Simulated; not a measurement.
The radon ion Rn4+, 82 electrons, occupied as [Hg] 6p2.

Calculated with a radial shooting solver on a logarithmic mesh with Libxc functionals: scalar-relativistic Kohn-Sham, SCAN, spin-polarised, spherical densities, finite nucleus; open shells are filled with parallel spins first (spin-orbit coupling, left out, can overturn this in heavy ions); meta-GGA in the generalised Kohn-Sham scheme; Fermi nuclear charge, rms radius 5.6915 fm.

Energy parts (hartree):
part                       energy
total                 -23547.2953
kinetic                26984.6357
electron-nucleus      -58930.3723
Hartree                 8818.1488
exchange-correlation    -419.7075

Orbitals (lengths in bohr, moments of r in powers of bohr; <r^-3> diverges for s and p1/2):
| orbital | occ. | eigenvalue (hartree) | <r> | <r^4> | <r^-3> |
|---|---|---|---|---|---|
| 1s up | 1 | -3627.497 | 0.01504 | 2.786e-07 | - |
| 1s down | 1 | -3627.494 | 0.01504 | 2.786e-07 | - |
| 2s up | 1 | -663.1053 | 0.06323 | 0.00003933 | - |
| 2s down | 1 | -663.1040 | 0.06323 | 0.00003933 | - |
| 2p up | 3 | -562.5563 | 0.05799 | 0.00003378 | 35870 |
| 2p down | 3 | -562.5543 | 0.05799 | 0.00003378 | 35870 |
| 3s up | 1 | -164.3854 | 0.1630 | 0.001396 | - |
| 3s down | 1 | -164.3838 | 0.1630 | 0.001396 | - |
| 3p up | 3 | -135.8126 | 0.1659 | 0.001598 | 8482 |
| 3p down | 3 | -135.8107 | 0.1659 | 0.001598 | 8481 |
| 3d up | 5 | -108.3264 | 0.1507 | 0.001233 | 993.8 |
| 3d down | 5 | -108.3243 | 0.1507 | 0.001233 | 993.8 |
| 4s up | 1 | -40.69332 | 0.3564 | 0.02945 | - |
| 4s down | 1 | -40.69117 | 0.3565 | 0.02945 | - |
| 4p up | 3 | -31.29787 | 0.3812 | 0.03993 | 2143 |
| 4p down | 3 | -31.29601 | 0.3812 | 0.03992 | 2142 |
| 4d up | 5 | -20.92104 | 0.3986 | 0.05221 | 225.7 |
| 4d down | 5 | -20.91825 | 0.3986 | 0.05220 | 225.7 |
| 4f up | 7 | -9.65590 | 0.4071 | 0.07196 | 47.96 |
| 4f down | 7 | -9.65175 | 0.4071 | 0.07193 | 47.98 |
| 5s up | 1 | -9.13255 | 0.7697 | 0.6213 | - |
| 5s down | 1 | -9.13212 | 0.7707 | 0.6244 | - |
| 5p up | 3 | -6.39222 | 0.8691 | 1.047 | 443.7 |
| 5p down | 3 | -6.39551 | 0.8694 | 1.044 | 442.2 |
| 5d up | 5 | -3.32161 | 1.067 | 2.664 | 35.02 |
| 5d down | 5 | -3.31293 | 1.061 | 2.566 | 35.37 |
| 6s up | 1 | -2.32818 | 1.764 | 16.89 | - |
| 6s down | 1 | -2.24851 | 1.738 | 15.89 | - |
| 6p up | 2 | -1.69325 | 2.077 | 32.46 | 71.43 |

The highest occupied level is 6p up at -46.076 eV. The spin density at the nucleus is -20.95 e/bohr^3 (1s -0.87, 2s 0.35, 3s 1.80, 4s 2.81, 5s 11.98, 6s -37.01). Spin moment in Bohr magnetons: 2. For comparison, the ionisation energy in NIST's Atomic Spectra Database is 53 eV (theoretical). In exact Kohn-Sham theory the highest level is minus the ionisation energy, but local and semilocal functionals leave it too shallow, through self-interaction and a potential that decays too fast; potentials with the right tail come closer. The electron density at the nucleus is 4.092e+06 e/bohr^3 (large components only). Summed over all electrons, <r^2> = 42.16 bohr^2, which gives a Langevin (diamagnetic) susceptibility term of -33.4 x 10^-6 cm^3/mol. The density falls to 0.001 e/bohr^3 at r = 3.53 bohr.

Empty levels of this run are not shown, since the potential may be unsettled where no density lies.

Run time: the calculation behind this needed 0.41 s on one thread (processor not recorded).
